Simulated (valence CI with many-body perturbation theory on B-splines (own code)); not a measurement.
**At XIII: one-electron terms**

Method: configuration interaction combined with many-body perturbation theory (CI+MBPT): five valence electrons over a frozen Dirac-Fock core [Xe] 4f14, radial functions for each j: 7 s, 7 p, 8 d, 6 f, 4 g, 1 h, with the one-electron correlation potential Σ1 (screened to all orders), the two-electron term Σ2, the three-electron term Σ3, Breit, model QED; selected single and double excitations, second order for the rest, scaled by the run's own slope (own B-spline code, finite nucleus).

No measured spectrum was set against this ion. As an estimate, terms of the open shell hold to 2 to 4 % of their energy, and close levels can change places. Among the levels kept, up to 970 cm⁻¹ of a level comes from second order outside the variational space, and about a tenth of that is noise between levels of different J, which matters for small intervals. Excitations out of the core, of the other parity, are not computed and may begin above about 56.7 eV (a cautious bound); beyond it only levels of the ground parity were kept, without lifetimes.

These are the spectroscopic orbitals of the CI (the correlating ones are not listed), shaped by the core and the other valence electrons. h is the expectation value of the core's Dirac-Fock operator, without the valence repulsion; Σ1 is computed up to l = 3 at one energy for each symmetry, that of its lowest orbital but kept below the first core excitation, so for empty shells it is not the orbital's own correlation shift; Breit and QED include the response of the core.

```csv
Orbital,h (hartree),Σ1 (cm⁻¹),Breit (cm⁻¹),QED (cm⁻¹),⟨r⟩ (bohr)
6s1/2,-9.3907,-11777,891,860,1.514
7s1/2,-5.8312,-4042,429,406,2.471
8s1/2,-3.9914,-1981,236,225,3.656
6p1/2,-8.595,-9768,1320,31.0,1.615
7p1/2,-5.4278,-3696,660,16.0,2.616
8p1/2,-3.7575,-1888,371,9.3,3.847
6p3/2,-8.1314,-7586,622,84.8,1.719
7p3/2,-5.1973,-3061,324,44.4,2.739
8p3/2,-3.6247,-1605,213,25.9,3.994
5d3/2,-12.235,-16288,1149,-281,0.9850
6d3/2,-6.885,-5128,426,-67.4,1.934
7d3/2,-4.5414,-2398,222,-33.2,3.060
5d5/2,-12.021,-15197,468,-174,1.007
6d5/2,-6.7981,-5027,216,-35.3,1.962
7d5/2,-4.4957,-2376,119,-16.9,3.094
5f5/2,-8.5191,-19588,-125,-131,1.304
6f5/2,-5.335,-5814,-24.4,-52.5,2.401
5f7/2,-8.4828,-17813,-305,-109,1.313
6f7/2,-5.3154,-5418,-107,-42.5,2.412
5g7/2,-5.7594,,-67.4,-17.2,1.921
5g9/2,-5.7619,,-77.2,-16.0,1.919
```

Among the shells of the start configuration 5d5, Σ1 is largest in size for 5d3/2, where it is 0.61 % of h.

Lowest root of each symmetry, sizes in configuration state functions:

```tsv
J	Parity	Roots	Reference	Variational	Second order	Change by selected CI (cm⁻¹)	Change by second order (cm⁻¹)
1/2	even	14	72	31996	1941036	-15872	-97
3/2	even	20	124	31990	3445010	-15103	-323
5/2	even	25	154	30732	4761949	-12914	-414
7/2	even	21	151	29549	4746274	-13968	-700
9/2	even	15	131	30587	4792857	-13925	-707
11/2	even	8	94	30035	4046526	-13694	-369
13/2	even	4	62	31992	3255509	-13448	-210
1/2	odd	19	95	31997	2156372	-13880	-147
3/2	odd	31	162	31398	3984640	-12604	-584
5/2	odd	38	188	29283	5318475	-12574	-929
7/2	odd	38	177	28279	5746629	-12664	-1201
9/2	odd	31	135	27779	5525849	-13117	-1596
11/2	odd	22	88	27972	4913469	-13110	-1397
13/2	odd	14	46	29500	4034052	-14018	-1064
15/2	odd	7	20	30146	2767116	-11760	-396
17/2	odd	4	6	30851	1542016	-12074	-221
19/2	odd	2	2	28429	1045833	-12374	-43
```

The run behind this took 26 min of wall time on one thread of Intel Xeon at 2.3 GHz. The host was shared with other jobs.
